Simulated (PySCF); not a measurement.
# Worked example: oscillator strength and radiative lifetime

Ga(OH)3(OH2) (GaH5O4), SMILES O.[OH][Ga]([OH])[OH] (of its parts, which are bonded in the computed structure), neutral, multiplicity 1.

Geometry optimised at PBE0-D3(BJ)/def2-SVP. The structure was generated by enumeration; whether it is a known compound was not checked. Other conformers were not sampled.

PySCF with TDDFT-PBE/def2-SVPD puts the first singlet state with f over 0.02 at 5.49 eV (vertical), with the transition dipole (0.271, -0.414, 0.069) in atomic units.

Q: Find the oscillator strength, the wavelength and the radiative lifetime that this transition would have in vacuum if emission retraced absorption.

A: 
|μ|² = 0.2496 au, so |μ| = 1.27 D. ΔE = 5.49/27.211 = 0.2018 hartree. f = (2/3) ΔE |μ|² = 0.034 (the program prints 0.034).
λ = 1239.84/5.49 = 226 nm; ν = 44280 cm⁻¹.
Einstein's coefficient A = 0.6670 ν² f s⁻¹ (ν in cm⁻¹) = 4.4e7 s⁻¹, so τ = 1/A = 23 ns. This state is S2; the lower singlet has f = 0.007. The figure is the radiative limit of this one transition; relaxation, internal conversion, crossing to triplets and a medium change what is measured.
